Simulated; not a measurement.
Th I, 90 electrons, occupied as [Rn] 6d2 7s2 (the NIST ground configuration).

Calculated with a radial shooting solver on a logarithmic mesh with Libxc functionals: non-relativistic Kohn-Sham, TPSS, spin-polarised, spherical densities, point nucleus; open shells are filled with parallel spins first (spin-orbit coupling, left out, can overturn this in heavy ions); meta-GGA in the generalised Kohn-Sham scheme; relativity is left out, which matters for an element this heavy.

Energy parts (hartree):
| part | energy |
|---|---|
| total | -24363.0942 |
| kinetic | 24358.0788 |
| electron-nucleus | -57784.6473 |
| Hartree | 9482.5537 |
| exchange-correlation | -419.0794 |

Orbitals (lengths in bohr, moments of r in powers of bohr; r(90%) holds 90 % of the orbital's charge):
| orbital | occ. | eigenvalue (hartree) | r(90%) |
|---|---|---|---|
| 1s down | 1 | -3528.493 | 0.0298 |
| 1s up | 1 | -3528.492 | 0.0298 |
| 2s up | 1 | -608.8858 | 0.108 |
| 2s down | 1 | -608.8844 | 0.108 |
| 2p up | 3 | -588.4226 | 0.0957 |
| 2p down | 3 | -588.4216 | 0.0957 |
| 3s up | 1 | -152.2512 | 0.256 |
| 3s down | 1 | -152.2507 | 0.256 |
| 3p up | 3 | -142.3271 | 0.248 |
| 3p down | 3 | -142.3266 | 0.248 |
| 3d up | 5 | -123.8576 | 0.223 |
| 3d down | 5 | -123.8567 | 0.223 |
| 4s up | 1 | -37.96355 | 0.536 |
| 4s down | 1 | -37.96297 | 0.536 |
| 4p up | 3 | -33.42142 | 0.542 |
| 4p down | 3 | -33.42069 | 0.542 |
| 4d up | 5 | -24.99329 | 0.552 |
| 4d down | 5 | -24.99217 | 0.552 |
| 4f up | 7 | -13.38871 | 0.563 |
| 4f down | 7 | -13.38739 | 0.563 |
| 5s up | 1 | -8.33915 | 1.11 |
| 5s down | 1 | -8.33574 | 1.11 |
| 5p up | 3 | -6.61850 | 1.17 |
| 5p down | 3 | -6.61544 | 1.17 |
| 5d up | 5 | -3.63716 | 1.34 |
| 5d down | 5 | -3.63421 | 1.34 |
| 6s up | 1 | -1.34730 | 2.46 |
| 6s down | 1 | -1.32252 | 2.45 |
| 6p up | 3 | -0.86474 | 2.79 |
| 6p down | 3 | -0.83236 | 2.77 |
| 6d up | 2 | -0.18537 | 4.33 |
| 6d down | 0 | -0.14740 | 4.53 |
| 7s up | 1 | -0.13711 | 6.63 |
| 7s down | 1 | -0.11848 | 6.92 |

The highest occupied level is 7s down at -3.224 eV. The configuration is held as typed, so some empty levels lie below it. The spin density at the nucleus is -0.466 e/bohr^3 (1s 0.001, 2s -0.062, 3s -0.049, 4s 0.052, 5s 0.194, 6s -1.890, 7s 1.289). For comparison, the ionisation energy in NIST's Atomic Spectra Database is 6.307 eV (measured). In exact Kohn-Sham theory the highest level is minus the ionisation energy, but local and semilocal functionals leave it too shallow, through self-interaction and a potential that decays too fast; potentials with the right tail come closer.

Time and hardware: the run behind this took 0.27 s of wall time on one thread (processor not recorded).
